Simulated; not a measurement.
Species: C$_{10}$H$_{8}$N$_{2}$, SMILES `c1ccc(-c2ccncc2)nc1` (N–C–C–C torsion 1°) (charge 0, multiplicity 1).

Q: Give a relaxed geometry from B3LYP-D3(BJ)/def2-SVP.

A: This is not unique; one that fits is the end point of this relaxation, one of several conformers (outside a Z-matrix the atoms follow the SMILES, hydrogens last).
Z-matrix (Å, degrees):
```
C
N 1 1.3428
C 2 1.3297 1 119.32
H 3 1.0964 2 116.43 1 -179.98
C 3 1.3987 4 120.19 2 -179.97
H 5 1.0918 3 120.61 4 -0.02
C 5 1.3952 6 121.57 3 -179.96
H 7 1.0927 5 120.78 6 -0.01
C 7 1.3938 8 120.22 5 179.99
H 9 1.0898 7 119.88 8 0.04
C 1 1.4894 2 116.47 3 -179.97
C 11 1.4035 1 123.20 2 179.44
H 12 1.0907 11 121.80 1 -0.10
C 12 1.3967 13 118.96 10 -179.24
N 14 1.3346 12 123.79 13 -179.92
C 15 1.3366 14 117.06 12 -0.01
C 16 1.3949 15 123.80 14 -0.01
H 17 1.0898 16 121.59 15 179.96
H 16 1.0963 15 116.45 14 -179.98
H 14 1.0965 15 116.58 16 -179.94
```
